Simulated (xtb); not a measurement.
xtb input:

```bash
xtb mol.xyz --gfn 2 --sp --chrg -1 --uhf 0
```
mol.xyz:
```
13

C      2.14390261    -0.05567147     0.28260287
C      0.66057161    -0.00927580     0.06194084
C     -0.18544217     1.09278380     0.30923617
C     -1.51557715     0.70500956     0.03270364
C     -1.49494089    -0.63962388    -0.38873532
C     -0.15211900    -1.07851280    -0.37129798
H      2.63197788    -0.75668189    -0.40552815
H      2.60615383     0.92598119     0.12185705
H      2.42867480    -0.37008974     1.29972275
H      0.13894210     2.06893489     0.65465767
H     -2.39294058     1.33715666     0.10787769
H     -2.35360578    -1.22585088    -0.69542765
H      0.20242767    -2.06770672    -0.64186068
```

**Question.** What final total energy does it print?

**Answer.** -16.55830 Eh (GFN2-xTB).
